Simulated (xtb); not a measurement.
xtb input (GFN2-xTB):

```bash
xtb mol.xyz --gfn 2 --ohess tight --chrg 0 --uhf 1
```
mol.xyz:
```
17

C      1.87811181    -0.83020530     0.11560945
C      0.43460159    -0.39125488     0.36226464
C     -0.51829653    -0.89649317    -0.73474392
C     -1.75365482    -0.08266265    -0.55569138
C     -1.29981358     1.23120913     0.04875591
C      0.16491015     1.08251466     0.27732223
H      2.23914372    -0.48092691    -0.83059376
H      2.51202641    -0.40938700     0.96323104
H      1.98844788    -1.90530436     0.17564888
H      0.03961569    -0.76789806     1.35828156
H     -0.12222670    -0.78494221    -1.70156866
H     -0.77131104    -2.00410952    -0.63812086
H     -2.48120681    -0.55710381     0.02687197
H     -1.59588007     2.08292007    -0.54509075
H     -1.84002743     1.34082736     1.02796928
H      0.69133581     1.55491236    -0.53535913
H      0.50646554     1.61343499     1.18044657
```

Output:

```
           -------------------------------------------------
          |                Calculation Setup                |
           -------------------------------------------------

           -------------------------------------------------
          |                 G F N 2 - x T B                 |
           -------------------------------------------------

        Reference                      10.1021/acs.jctc.8b01176
      * Hamiltonian:
        H0-scaling (s, p, d)           1.850000    2.230000    2.230000
        zeta-weighting                 0.500000
      * Dispersion:
        s8                             2.700000
        a1                             0.520000
        a2                             5.000000
        s9                             5.000000
      * Repulsion:
        kExp                           1.500000    1.000000
        rExp                           1.000000
      * Coulomb:
        alpha                          2.000000
        third order                    shell-resolved
        anisotropic                    true
        a3                             3.000000
        a5                             4.000000
        cn-shift                       1.200000
        cn-exp                         4.000000
        max-rad                        5.000000

          ...................................................
          :                      SETUP                      :
          :.................................................:
          :  # basis functions                  35          :
          :  # atomic orbitals                  35          :
          :  # shells                           23          :
          :  # electrons                        35          :
          :  max. iterations                   250          :
          :  Hamiltonian                  GFN2-xTB          :
          :  restarted?                      false          :
          :  GBSA solvation                  false          :
          :  PC potential                    false          :
          :  electronic temp.          300.0000000     K    :
          :  accuracy                    1.0000000          :
          :  -> integral cutoff          0.2500000E+02      :
          :  -> integral neglect         0.1000000E-07      :
          :  -> SCF convergence          0.1000000E-05 Eh   :
          :  -> wf. convergence          0.1000000E-03 e    :
          :  Broyden damping             0.4000000          :
          :  net charge                          0          :
          :  unpaired electrons                  1          :
          ...................................................

 iter      E             dE          RMSdq      gap      omega  full diag
   1    -18.6035920 -0.186036E+02  0.268E+00    9.87       0.0  T
   2    -18.6450876 -0.414956E-01  0.156E+00    9.80       1.0  T
   3    -18.6459052 -0.817592E-03  0.753E-01   10.04       1.0  T
   4    -18.6460526 -0.147325E-03  0.162E-01    9.91       1.0  T
   5    -18.6462190 -0.166491E-03  0.557E-02    9.97       1.0  T
   6    -18.6462196 -0.530875E-06  0.106E-02    9.97       2.3  T
[...]
   1 H    6 C          11     1.0913840     1.1008438     1.0729151
   6 C    6 C           6     1.5140150     1.5373159     1.4790438

           -------------------------------------------------
          |               Frequency Printout                |
           -------------------------------------------------
 projected vibrational frequencies (cm⁻¹)
eigval :       -0.00    -0.00    -0.00     0.00     0.00     0.00
eigval :      137.11   173.65   221.06   295.45   310.68   435.15
eigval :      539.49   650.37   822.71   879.10   900.00   948.30
eigval :      965.98   981.68  1024.42  1047.26  1072.14  1094.88
eigval :     1121.34  1161.22  1185.98  1213.57  1254.30  1272.31
eigval :     1295.55  1307.08  1322.81  1349.17  1413.67  1465.04
eigval :     1465.92  1492.94  1503.10  1504.22  2828.25  2828.83
eigval :     2922.16  2924.38  2933.52  2977.54  3003.62  3022.91
eigval :     3027.50  3033.78  3142.43
 reduced masses (amu)
   1:  9.40   2:  9.25   3:  9.29   4: 10.00   5:  9.87   6: 10.38   7:  7.34   8:  5.85
   9:  1.53  10:  3.24  11:  7.56  12:  6.85  13:  9.27  14:  9.22  15:  5.38  16:  8.11
  17:  4.62  18:  5.15  19:  4.74  20:  7.31  21:  4.24  22:  5.02  23:  2.31  24:  2.81
  25:  8.09  26:  7.34  27:  5.79  28:  5.16  29:  5.90  30:  4.29  31:  5.37  32:  5.77
  33:  5.96  34:  5.83  35:  3.27  36:  1.86  37:  1.83  38:  2.00  39:  1.59  40:  1.57
  41:  1.83  42:  1.81  43:  1.60  44:  1.62  45:  1.74  46:  1.86  47:  1.64  48:  1.88
  49:  1.94  50:  1.31  51:  1.83
 IR intensities (km·mol⁻¹)
   1:  0.01   2:  0.02   3:  0.03   4:  0.01   5:  0.00   6:  0.00   7:  0.35   8:  1.96
   9:  0.14  10: 20.25  11:  1.25  12:  1.07  13:  0.93  14:  0.47  15:  1.59  16:  1.72
  17:  0.99  18:  0.96  19:  0.50  20:  0.26  21:  2.76  22:  1.81  23:  0.17  24:  0.94
  25:  0.56  26:  2.19  27:  1.04  28:  1.11  29:  1.74  30:  2.07  31:  0.37  32: 10.43
  33: 17.11  34:  2.24  35:  2.16  36:  1.78  37:  1.68  38:  0.45  39:  1.00  40:  2.03
  41: 67.48  42:  7.95  43: 64.23  44: 29.98  45: 54.66  46: 57.18  47: 43.68  48: 53.61
  49: 50.07  50: 32.58  51: 57.96
 Raman intensities (Ä⁴*amu⁻¹)
   1:  0.00   2:  0.00   3:  0.00   4:  0.00   5:  0.00   6:  0.00   7:  0.00   8:  0.00
   9:  0.00  10:  0.00  11:  0.00  12:  0.00  13:  0.00  14:  0.00  15:  0.00  16:  0.00
  17:  0.00  18:  0.00  19:  0.00  20:  0.00  21:  0.00  22:  0.00  23:  0.00  24:  0.00
  25:  0.00  26:  0.00  27:  0.00  28:  0.00  29:  0.00  30:  0.00  31:  0.00  32:  0.00
  33:  0.00  34:  0.00  35:  0.00  36:  0.00  37:  0.00  38:  0.00  39:  0.00  40:  0.00
  41:  0.00  42:  0.00  43:  0.00  44:  0.00  45:  0.00  46:  0.00  47:  0.00  48:  0.00
  49:  0.00  50:  0.00  51:  0.00
 output can be read by thermo (or use thermo option).
 writing <g98.out> molden fake output.
 recommended (thermochemical) frequency scaling factor: 1.0
           -------------------------------------------------
          |             Thermodynamic Functions             |
           -------------------------------------------------

c1  symmetry found (for desy threshold:  0.10E+00) used in thermo

          ...................................................
          :                      SETUP                      :
          :.................................................:
          :  # frequencies                          45      :
Note: The following floating-point exceptions are signalling: IEEE_UNDERFLOW_FLAG IEEE_DENORMAL
normal termination of xtb
          :  # imaginary freq.                       0      :
          :  linear?                             false      :
          :  only rotor calc.                    false      :
          :  symmetry                               c1      :
          :  rotational number                       1      :
          :  scaling factor                  1.0000000      :
          :  rotor cutoff                   50.0000000 cm⁻¹ :
          :  imag. cutoff                  -20.0000000 cm⁻¹ :
          :.................................................:

    mode    ω/cm⁻¹     T·S(HO)/kcal·mol⁻¹    T·S(FR)/kcal·mol⁻¹   T·S(vib)
   ------------------------------------------------------------------------
       1    137.11    -0.84788 ( 98.26%)    -0.75748 (  1.74%)    -0.84631
       2    173.65    -0.71424 ( 99.32%)    -0.68753 (  0.68%)    -0.71405
       3    221.06    -0.58150 ( 99.74%)    -0.61606 (  0.26%)    -0.58159
       4    295.45    -0.43009 ( 99.92%)    -0.53017 (  0.08%)    -0.43017
   ------------------------------------------------------------------------

   temp. (K)  partition function   enthalpy   heat capacity  entropy
                                   cal/mol     cal/K/mol   cal/K/mol   J/K/mol
 298.15  VIB   13.8                 2411.781     18.851     13.298
         ROT  0.127E+06              888.752      2.981     26.341
         INT  0.176E+07             3300.534     21.832     39.639
         TR   0.734E+27             1481.254      4.968     39.150
         TOT                        4781.7875    26.8001    78.7898   329.6564

       T/K    H(0)-H(T)+PV         H(T)/Eh          T*S/Eh         G(T)/Eh
   ------------------------------------------------------------------------
    298.15    0.762026E-02    0.159056E+00    0.374356E-01    0.121620E+00
   ------------------------------------------------------------------------

         :::::::::::::::::::::::::::::::::::::::::::::::::::::
         ::                  THERMODYNAMIC                  ::
         :::::::::::::::::::::::::::::::::::::::::::::::::::::
         :: total free energy         -18.270121154009 Eh   ::
         ::.................................................::
         :: total energy              -18.391741580048 Eh   ::
         :: zero point energy           0.151435725112 Eh   ::
         :: G(RRHO) w/o ZPVE           -0.029815299073 Eh   ::
         :: G(RRHO) contrib.            0.121620426039 Eh   ::
         :::::::::::::::::::::::::::::::::::::::::::::::::::::

optimized geometry written to: xtbopt.xyz

           -------------------------------------------------
          | TOTAL ENERGY              -18.391741580048 Eh   |
          | TOTAL ENTHALPY            -18.232685591428 Eh   |
          | TOTAL FREE ENERGY         -18.270121154009 Eh   |
          | GRADIENT NORM               0.000419759515 Eh/α |
          | HOMO-LUMO GAP               9.685451194907 eV   |
           -------------------------------------------------

------------------------------------------------------------------------
------------------------------------------------------------------------
 total:
 SCF:
 ANC optimizer:
 analytical hessian:
```
